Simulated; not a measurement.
A nudged elastic band was laid between two geometries of CH₂AlClF (6 atoms, charge -1, multiplicity 1).

Theory: RKS BLYP-D4/def2-SVP.

```yaml
movable_images: 7
climbing_image: yes
spring: 5.0 eV/Å²
optimiser: quadratic models (default)
start_path: IDPP
force_threshold: 0.03 eV/Å
iteration_limit: 52
end_points: relaxed
```

Initial state:

```xyz
6
Properties=species:S:1:pos:R:3
C -0.176 1.088 0.009
Al 0.210 -0.694 0.073
F 1.457 -1.469 0.963
Cl -0.876 -2.287 -1.011
H 0.389 1.861 0.565
H -1.004 1.501 -0.598
```

Final state:

```xyz
6
Properties=species:S:1:pos:R:3
C -0.167 1.090 -0.003
Al 0.205 -0.695 0.080
F 1.451 -1.471 0.970
Cl -0.882 -2.288 -1.002
H -1.001 1.502 -0.603
H 0.393 1.862 0.559
```

(1) Which bonds break or form, and what moves?

(2) Give the energies along the band, and the barrier.

(3) What is the geometry of the highest image?

(4) What are the harmonic wavenumbers there?

The band took 11 iterations and about 4 core-minutes.

## Answers

(1) No bond is made or broken. The dihedral H6–C1–Al2–Cl4 goes from 0 to 180°. The two ends are copies of one structure, up to a mirror image or an exchange of like atoms.

(2) The forces met the threshold. The highest image is number 4 of 0 to 8, 13.7 kcal/mol above the ends, which have the same energy within 2 meV. A vibrational analysis at the climbing image gives one clearly imaginary mode, 365i cm⁻¹: a first-order saddle point. Limits of this set-up: an anion without diffuse functions, the dipole of an ion depends on the origin.

```tsv
image	path coordinate (Å)	energy (kcal/mol)	dihedral H6–C1–Al2–Cl4 (°)
0	0.00	0.0	0
1	0.46	2.0	-3
2	0.92	6.7	-13
3	1.37	11.6	-31
4	1.83	13.7	-57
5	2.29	11.6	-88
6	2.75	6.7	-118
7	3.21	2.0	-148
8	3.67	0.0	180
```

(3) 
```xyz
6
Properties=species:S:1:pos:R:3:forces:R:3
C 0.245 1.245 -0.049 0.00 0.01 -0.01
Al 0.187 -0.636 0.069 0.01 0.01 0.02
F 1.578 -1.598 0.351 0.00 0.00 -0.01
Cl -1.373 -2.249 -0.051 -0.01 -0.01 0.00
H -0.452 1.680 0.718 0.00 -0.01 0.00
H -0.186 1.557 -1.039 0.00 0.00 0.00
```

(4) 365i, 180, 183, 240, 375, 505, 650, 656, 810, 1289, 2837, 2886 cm⁻¹.

Time of the run: 4.1 min on 1 CPU thread of a shared host.
